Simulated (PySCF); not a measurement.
The 33-electron isoelectronic series, spin-free X2C

All values are computed (PySCF 2.14, energy differences of UHF-based or UKS calculations, no spin-orbit coupling). Each ion has its own even-tempered basis scaled to its charge (20s14p9d5f4g for the first); frozen: [Ne]. Ionisation energies in eV, correlation energies of the ion in mhartree.

| ion | configuration | UHF | MP2 (outer shells) | E_corr MP2 | NIST (with spin-orbit, Breit and QED) |
| --- | --- | --- | --- | --- | --- |
| Sb¹⁸⁺ | [Ar] 3d10 4s2 4p3 (4S) | 517.13 | 518.21 | -1060.3 | 510 ± 3 (t) |
| I²⁰⁺ | [Ar] 3d10 4s2 4p3 (4S) | 610.07 | 611.17 | -1066.8 | 601 ± 4 (t) |
| Xe²¹⁺ | [Ar] 3d10 4s2 4p3 (4S) | 659.32 | 660.43 | n/a | 650 ± 4 (t) |
| Hf³⁹⁺ | [Ar] 3d10 4s2 4p3 (4S) | 1859.3 | 1860.5 | -1108.0 | 1827 ± 4 (t) |
| W⁴¹⁺ | [Ar] 3d10 4s2 4p3 (4S) | 2030.3 | 2031.6 | -1113.1 | 1994.8 ± 2 (s) |
| Os⁴³⁺ | [Ar] 3d10 4s2 4p3 (4S) | 2209.0 | 2210.3 | -1115.6 | 2168 ± 4 (t) |
| Tl⁴⁸⁺ | [Ar] 3d10 4s2 4p3 (4S) | 2690.4 | 2691.6 | -1122.8 | 2635 ± 4 (t) |
| Pb⁴⁹⁺ | [Ar] 3d10 4s2 4p3 (4S) | 2792.6 | 2793.9 | n/a | 2735 ± 4 (t) |
| Rn⁵³⁺ | [Ar] 3d10 4s2 4p3 (4S) | 3221.9 | 3223.2 | n/a | 3149 ± 5 (t) |
| Th⁵⁷⁺ | [Ar] 3d10 4s2 4p3 (4S) | 3684.0 | 3685.3 | -1135.7 | 3593 ± 6 (t) |

Each ion has its own basis, which adds noise of up to about 0.1 % along the series.

NIST values marked (s) are semi-empirical, (t) theoretical. Open shells are high-spin determinants of the terms that Hund's rules give; for the heavier ions, far from LS coupling, these are not the ground levels.

Spin-orbit coupling of the open shells is absent from the calculated values and included in NIST's; it grows fast with Z.
